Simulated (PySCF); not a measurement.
NICS in isomers of [C5H6NO2S]-.

NICS = −σ at a ghost point: NICS(0) at the centroid of the ring atoms, NICS(1) 1 Å to either side along the normal of their mean plane, zz for the tensor component along that normal. Level: GIAO PBE0/pcSseg-1 (PySCF, non-relativistic, gas phase) on the GFN2-xTB geometries, one conformer each. Atom numbers follow the mapped SMILES.

Question: Order these rings by mean NICS(1)zz, lowest (most negative) first (ppm).
A. ring C2–C3–N4–C5–S9 in `[O-:1][c:2]1[cH:3][n:4][c:5]([CH2:6][CH2:7][OH:8])[s:9]1` (charge -1)
B. ring C5–C6–C7–C8–N9 in `[CH3:1][S:2](=[O:3])(=[O:4])[c:5]1[cH:6][cH:7][cH:8][n-:9]1` (charge -1)
C. ring C4–N5–C6–C7–S9 in `[CH3:1][O:2][CH2:3][c:4]1[n:5][cH:6][c:7]([O-:8])[s:9]1` (charge -1)
D. ring C3–C4–C5–C7–O9 in `[CH3:1][NH:2][c:3]1[cH:4][c:5]([OH:6])[c:7]([S-:8])[o:9]1` (charge -1)

Answer: B (-32.0), D (-18.1), C (-15.2), A (-14.0).

```
              SMILES                                                     ring  NICS(0)  NICS(1)  NICS(1)zz  HOMA  rms pucker (Å)  ring atoms with four or more neighbours
CS(=O)(=O)c1ccc[n-]1        5-membered ring with N; formal bonds all aromatic    -13.8    -12.3      -32.0  0.99            0.00                                        0
  CNc1cc(O)c([S-])o1        5-membered ring with O; formal bonds all aromatic    -11.6     -8.2      -18.1  0.25            0.00                                        0
    COCc1ncc([O-])s1  5-membered ring with N and S; formal bonds all aromatic     -8.5     -7.3      -15.2  0.18            0.00                                        0
    [O-]c1cnc(CCO)s1  5-membered ring with N and S; formal bonds all aromatic     -8.8     -7.1      -14.0  0.14            0.00                                        0
```

NICS(0) gives another order. The isotropic NICS(1) gives the same order. Over the 4 rings with a HOMA value its correlation coefficient with NICS(1)zz is -1.00. HOMA uses Krygowski's 1993 parameters. NICS(1) and NICS(1)zz are means over the two faces.

Timing: 4 timed runs behind this (PBE0/pcSseg-1 NMR shielding; inputs of 15 atoms) took 26 to 67 s of wall time each, on one thread of Arm Neoverse N1 or Arm Neoverse V1 (where recorded). Some machines were shared with other jobs.
